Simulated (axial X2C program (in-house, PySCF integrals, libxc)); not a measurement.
**Bk⁺: configurations by level of theory**

Computed with an axial X2C code built on PySCF integrals, basis dyall-cv3z (cores contracted in-house), spin-free (one-electron X2C) and two-component (2c, atomic mean-field Coulomb and Gaunt terms). Energies in eV from the lowest row of each column (rows without correlated energies are left out; n/a marks j-coupled starts, which PBE0 does not hold); electrons by l are Mulliken totals of the Hartree–Fock solution, and PBE0 can relax to another configuration under the same block occupation. Coupled cluster uses truncated natural virtuals with an MP2 remainder. Frozen shells in the correlated columns: 5 s, 4 p, 3 d, 1 f.

The low spin-free determinants:

```
 electrons by l  M_S, M_L    HF   MP2  CCSD(T)  PBE0
s13 p30 d30 f23      3, 4  0.05  0.03     0.00  0.05
s13 p30 d30 f23      3, 5  0.00  0.00     0.00  0.27
s13 p30 d30 f23      3, 2  0.16  0.12     0.09  0.00
s13 p30 d30 f23      3, 3  0.24  0.16     0.12  0.01
s13 p30 d30 f23      3, 0  0.25  0.19     0.16  0.07
s13 p30 d30 f23      2, 4  0.23  0.27     0.23  0.35
s13 p30 d30 f23      3, 2  0.44  0.30     0.27  0.14
s13 p30 d30 f23      2, 2  0.33  0.35     0.31  0.31
```

And the two-component ones:

```json
{"electrons by l": "s13 p30 d30 f23", "2M_J": "16", "HF": "0.82", "MP2": "0.00", "CCSD(T)": "0.00", "PBE0": "0.03"}
{"electrons by l": "s13 p30 d30 f23", "2M_J": "14", "HF": "1.02", "MP2": "0.17", "CCSD(T)": "0.12", "PBE0": "0.00"}
{"electrons by l": "s13 p30 d30 f23", "2M_J": "14", "HF": "1.00", "MP2": "0.23", "CCSD(T)": "0.21", "PBE0": "0.33"}
{"electrons by l": "s14 p30 d30 f22", "2M_J": "12", "HF": "0.00", "MP2": "0.91", "CCSD(T)": "0.38", "PBE0": "n/a"}
{"electrons by l": "s13 p30 d30 f23", "2M_J": "12", "HF": "1.39", "MP2": "0.47", "CCSD(T)": "0.42", "PBE0": "0.14"}
{"electrons by l": "s13 p30 d30 f23", "2M_J": "10", "HF": "1.44", "MP2": "0.55", "CCSD(T)": "0.48", "PBE0": "0.31"}
{"electrons by l": "s13 p30 d30 f23", "2M_J": "10", "HF": "1.74", "MP2": "0.76", "CCSD(T)": "0.71", "PBE0": "0.42"}
```

Tabulated ground level (NIST Atomic Spectra Database): J = 8; in such heavy atoms levels mix terms and configurations.

Single determinants need not be terms or J levels, so several rows can belong to one term; PBE0 has no current term and treats spin collinearly, and Hartree–Fock breaks spherical symmetry, which spreads rows that should be degenerate. The search is wide but not exhaustive and can miss a configuration; gaps between s and d configurations can be off by some tenths of an eV with this basis and core.

The run took 8.9 min on 1 thread of Arm Neoverse V1 (shared host).
